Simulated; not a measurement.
`B[SiH](N)Cl` + silanol → `B[SiH](Cl)O[SiH3]` + NH₃ at 500 K and 1 bar (ligand exchange at the Si–N bond).

Computed with an electronic-structure code on PBE0-D4/def2-TZVP structures; ΔE is electronic, products minus reactants. CBS: MP2 limit from def2 TZ/QZ plus the TZ coupled-cluster correction, frozen cores. This one scheme is used for every species. Each species was taken in one conformer, which may not be the lowest. Close contacts that the SMILES don't draw, and that count in the energies: Cl···B 2.18 Å in `B[SiH](N)Cl`.

| species | CCSD(T)/CBS energy (Eh) | H − E (kJ/mol) | S (J/(mol·K)) |
| --- | --- | --- | --- |
| `B[SiH](N)Cl` | -831.40661 | 195.3 | 385.6 |
| `O[SiH3]` | -366.69042 | 127.4 | 292.9 |
| `B[SiH](Cl)O[SiH3]` | -1141.61292 | 215.7 | 481.6 |
| NH₃ | -56.50880 | 108.2 | 211.8 |

H − E and S are ideal-gas, rigid-rotor, harmonic terms from PBE0-D4/def2-TZVP, for one conformer and one mirror image of each species. 1 Eh = 2625.50 kJ/mol, R = 8.31446 J/(mol·K).

Q: By hand: ΔE, ΔH, ΔS and ΔG.

A: ΔE = (-1141.61292) + (-56.50880) − (-831.40661) − (-366.69042) = -0.02469 Eh = -64.8 kJ/mol. Δ(H − E) = 215.7 + 108.2 − 195.3 − 127.4 = 1.2, so ΔH = -63.6 kJ/mol. ΔS = 481.6 + 211.8 − 385.6 − 292.9 = 14.9 J/(mol·K). ΔG = -63.6 − 500 × (14.9)/1000 = -71.0 kJ/mol.

Q: By hand: the equilibrium constant, and the temperature at which ΔG would vanish if ΔH and ΔS stayed fixed.

A: log₁₀ K = −ΔG/(RT ln 10) = 7.4. ΔH and −TΔS have one sign here, so there is no such temperature.

The number of gas molecules stays the same, so ΔS is small and ΔH decides. A doubt of 5 kJ/mol in ΔE shifts log₁₀ K by 0.5 here. Other conformers and mirror images would add mixing entropy, several J/(mol·K) or more a flexible species. Modes under 60 cm⁻¹, often nearly free rotors, make the harmonic entropy too high. These are equilibria of isolated gas molecules and say nothing of rates. Largest T1 diagnostic: 0.012 (customary marks: 0.02 for closed shells, 0.045 for open ones).

Wall-clock times of runs on species here (4 to 11 atoms): PBE0-D4/def2-TZVP relaxation (4 runs), 2.4 s to 2.1 min each; PBE0-D4/def2-TZVP vibrational analysis (4 runs), 7.5 s to 2.5 min each. They ran on 2 to 4 threads of various AMD EPYC and Arm Neoverse processors (where recorded). Some hosts were shared, so the times are rough. The program was a development build.
